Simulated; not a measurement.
Consider the redistribution: `O[SiH](O)C[SiH](O)Cl` + `C[O][SnH]([Cl])[Cl]` → `O[SiH](O)C[SiH](Cl)Cl` + `C[O][SnH]([OH])[Cl]`.

Program: an electronic-structure code. Geometries: PBE0-D4/def2-TZVP. ΔE: electronic, gas phase. CCSD(T)/CBS adds triple-zeta CCSD(T) − MP2 to the extrapolated MP2 energy (def2 sets, frozen cores). DFT in def2-TZVPP. B3LYP here is the variant with VWN-RPA as its local correlation; programs differ in this. def2 core potentials past Kr. For Sn outer-core shells are correlated without core-valence functions, which leaves a few kJ/mol of doubt a bond. Each species was taken in one conformer, which may not be the lowest.

| level | ΔE (kJ/mol) | difference from CCSD(T)/CBS |
| --- | --- | --- |
| r2SCAN-D4 | 86.5 | 2.7 |
| PBE0-D4 | 85.7 | 1.9 |
| ωB97X-V | 84.6 | 0.8 |
| PBE | 79.6 | -4.2 |
| PBE0 | 84.3 | 0.5 |
| B3LYP | 85.8 | 2.0 |
| HF/def2-TZVPP | 92.2 | 8.4 |
| CCSD(T)/def2-TZVPP | 84.5 | 0.7 |
| HF/def2-QZVPP | 92.4 | 8.6 |
| MP2/CBS(def2) | 82.5 | -1.3 |
| CCSD(T)/CBS | 83.8 | 0 |

Largest T1 diagnostic among the species: 0.013.

In def2-TZVPP, CCSD(T) changes the Hartree–Fock value by −7.7 kJ/mol (the triples alone add −0.9 kJ/mol) and MP2 changes it by −9.0 kJ/mol. From PBE to PBE0 (25 % exact exchange), in def2-TZVPP and without D4, ΔE moves by +4.7 kJ/mol.

CCSD(T)/CBS has its own doubt, a few kJ/mol and more with outer-core shells, so smaller differences from it don't rank the levels.

Wall times of runs on species here (9 to 14 atoms): PBE0-D4/def2-TZVPP single point (4 runs), 4.2 to 13 s each on 2 to 4 threads, plus one NVIDIA H100 GPU for 2 of the runs; PBE0-D4/def2-TZVP vibrational analysis, 3.1 min on 4 threads. They ran on AMD EPYC 7R13 or Arm Neoverse V1. The hosts and some GPUs were shared, and the program was a development build.
